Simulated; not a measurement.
Reactions of CH6BGa (`C[BH][GaH2]`).

Gas-phase electronic energies from the program, PBE0-D4/def2-TZVP geometries. CCSD(T)/CBS is the MP2 limit (def2-TZVPP, def2-QZVPP) plus CCSD(T) − MP2 in def2-TZVPP, frozen cores. This one scheme is used for every species. def2 core potentials past Kr. For As, Ga, Se, Te outer-core shells are correlated without core-valence functions, which leaves a few kJ/mol of doubt a bond. Scalar relativity is left out up to krypton. Each species was taken in one conformer, which may not be the lowest.

```csv
reaction,CCSD(T)/CBS(def2) (kJ/mol)
`C[BH][GaH2]` + `OC(=S)[TeH]` → `C[B]([GaH2])[TeH]` + `OC=S`,?
`C[BH][GaH2]` + `BCSCF` → `CBSCF` + `B[CH2][GaH2]`,-184
`C[BH][GaH2]` + `N[Si]1(F)C=N1` → `CB[Si]1(N)C=N1` + `[F][GaH2]`,31
`C[BH][GaH2]` + `[AsH3]` → `[GaH2][AsH2]` + `BC`,-77
`C[BH][GaH2]` + `CN[SiH](C)S` → `C[BH][GaH][CH3]` + `C[SiH](N)S`,?
`C[BH][GaH2]` + `[CH3][Ga]([NH2])[OH]` → `C[BH][Ga]([NH2])[OH]` + `[CH3][GaH2]`,3
`C[BH][GaH2]` + `PP` → `P[PH][GaH2]` + `BC`,?
`C[BH][GaH2]` + `NCF` → `CBNCF` + `[GaH3]`,-147
`C[BH][GaH2]` + `CCC(=O)S` → `O=[C](S)[GaH2]` + `CBCC`,-13
`C[BH][GaH2]` + `CC(=O)[SeH]` → `[BH2][GaH2]` + `C[Se]C(C)=O`,47
```

Q: Fill in the missing values. (An estimate is asked.)

A: Computed: `C[BH][GaH2]` + `OC(=S)[TeH]` → `C[B]([GaH2])[TeH]` + `OC=S`: -117.2 kJ/mol; `C[BH][GaH2]` + `CN[SiH](C)S` → `C[BH][GaH][CH3]` + `C[SiH](N)S`: -76.5 kJ/mol; `C[BH][GaH2]` + `PP` → `P[PH][GaH2]` + `BC`: -68.5 kJ/mol.

Largest T1 diagnostic: 0.018, for `OC=S`.

Wall times of runs on species here (4 to 14 atoms): PBE0-D4/def2-TZVPP single point (30 runs), 0.35 to 5.5 s each on 2 to 4 threads; CCSD(T)/def2-TZVPP single point (30 runs), 0.95 s to 14 min each on 2 to 4 threads, plus one NVIDIA H100 GPU for 2 of the runs. They ran on various AMD EPYC, Arm Neoverse and Intel Xeon processors (where recorded). Some hosts and some GPUs were shared, so the times are rough. The program was a development build.
